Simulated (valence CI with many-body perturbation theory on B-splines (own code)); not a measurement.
Values are calculated unless marked as measured or tabulated.
# Sensitivity of CI+MBPT for Lr98+

Method: valence CI with perturbative core correlation (CI+MBPT): three valence electrons over a frozen Dirac-Fock core [He], radial functions for each j: 6 s, 6 p, 5 d, 3 f, 1 g, with the one-electron correlation potential Σ1, the two-electron term Σ2, the three-electron term Σ3, Breit, model QED; selected CI, second order for the rest, scaled by the run's own slope (own B-spline code, finite nucleus).

The last digits are not significant, and no measured levels were compared; by estimate large intervals hold to a few tenths of a per cent, small ones and those within an open d or f shell to about a per cent.

The reference run has the lowest level (2s^2 2p1/2) J=1/2 and an ionisation energy of 42270.6 eV. Its largest variational space holds 3113 state functions.

Levels are named by their leading jj configuration (3d3/2^4 stands for four electrons in 3d with j = 3/2), which in mixed levels can hold well under half, so a name can repeat and another be missing. Letters in brackets count levels of one name in rising energy.

Changed runs:
A. size limit of the variational space 10000 → 3000; second order for the rest on → off
B. Breit term on → off; QED terms on → off
C. logarithmic knot step 0.27 → 0.2; highest l in the core sums 6 → 7
D. size limit of the variational space 10000 → 100; second order for the rest on → off (bad on purpose)

Excitation energies of the reference run in Ry, and shifts in cm⁻¹:

```tsv
Level	Reference	A	B	C	D
(2s 2p1/2^2) J=1/2	36.1	+0.1	-98483	-449	+3764
(2s^2 2p3/2) J=3/2	532.6	0	+686582	-41	+650
(2s 2p1/2 2p3/2) J=3/2 [a]	557.6	0	+668597	-456	-327
(2s 2p1/2 2p3/2) J=5/2	560.6	+0.1	+946161	-464	-433
(2s 2p1/2 2p3/2) J=3/2 [b]	570.1	+0.1	+783157	-468	+3256
(2s 2p1/2 2p3/2) J=1/2	570.3	+0.1	+660367	-471	+4688
(2p1/2^2 2p3/2) J=3/2	606.6	+0.4	+635131	-790	+11654
(2s 2p3/2^2) J=5/2	1091.9	0	+1502592	-476	-2536
(2s 2p3/2^2) J=1/2	1105.1	0	+1240844	-481	+6445
(2s 2p3/2^2) J=3/2	1105.2	0	+1381356	-485	+2150
(2p1/2 2p3/2^2) J=3/2	1132.8	+0.1	+1383860	-794	+5035
(2p1/2 2p3/2^2) J=5/2	1133.9	+0.2	+1617658	-795	+1364
Ionisation energy (eV)	42270.6	-0.0001	+129.7	-0.0063	-0.8
```

Cost: 5 timed runs behind this took 3 to 7.7 s of wall time each (median 7 s), on one thread of Arm Neoverse N1. The hosts were shared with other jobs.
